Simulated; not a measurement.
Cf3+, 95 electrons, occupied as [Rn] 5f9. Calculated with a radial shooting solver on a logarithmic mesh with Libxc functionals: scalar-relativistic Kohn-Sham, BLYP, spin-polarised, spherical densities, finite nucleus; open shells are filled with parallel spins first (spin-orbit coupling, left out, can overturn this in heavy ions); Fermi nuclear charge, rms radius 5.84 fm (estimated from 0.836 A^(1/3) + 0.57 fm).

Local quantities along the radius. ELF = 1/(1 + alpha^2) is the electron localisation function; alpha = (tau - tau_W)/tau_unif compares the Pauli kinetic energy density with that of the uniform gas (summed over spins); s = |grad rho|/(2 (3 pi^2)^(1/3) rho^(4/3)) is the reduced gradient. tau is taken from the large components.

r (bohr)     ELF    alpha       s
0.0008127  1.000  0.01805   1.045
0.00111    1.000  0.02130  0.9023
0.001517   0.999  0.02621  0.7983
0.002072   0.999  0.03405  0.7276
0.002831   0.998  0.04744  0.6867
0.003867   0.995  0.07234  0.6740
0.005283   0.985   0.1236  0.6884
0.007218   0.945   0.2409  0.7253
0.009861   0.784   0.5244  0.7581
0.01347    0.461    1.081  0.6957
0.0184     0.339    1.396  0.4572
0.02514    0.537   0.9288  0.2864
0.03435    0.738   0.5962  0.3360
0.04693    0.653   0.7286  0.4586
0.06411    0.364    1.320  0.3934
0.08758    0.516   0.9688  0.1990
0.1196     0.699   0.6564  0.3349
0.1635     0.382    1.272  0.4214
0.2233     0.493    1.014  0.1546
0.3051     0.709   0.6407  0.3515
0.4168     0.363    1.323  0.5384
0.5694     0.501   0.9983  0.2614
0.7779     0.599   0.8178  0.4273
1.063      0.435    1.140  0.5042
1.452      0.544   0.9152  0.6054
1.983      0.471    1.060   1.107
2.71       0.122    2.683   2.525
3.702      0.004    15.44   7.579
5.057      0.000    228.9   32.98

On this mesh the ELF has minima near r = 0.018, 0.064, 0.19, 0.49, 1.1 bohr, which separate the shells, and maxima near 0.034 (0.74), 0.12 (0.70), 0.31 (0.71), 0.67 (0.64), 1.7 (0.55).

The calculation behind this took 0.49 s of wall time on one thread (processor not recorded).
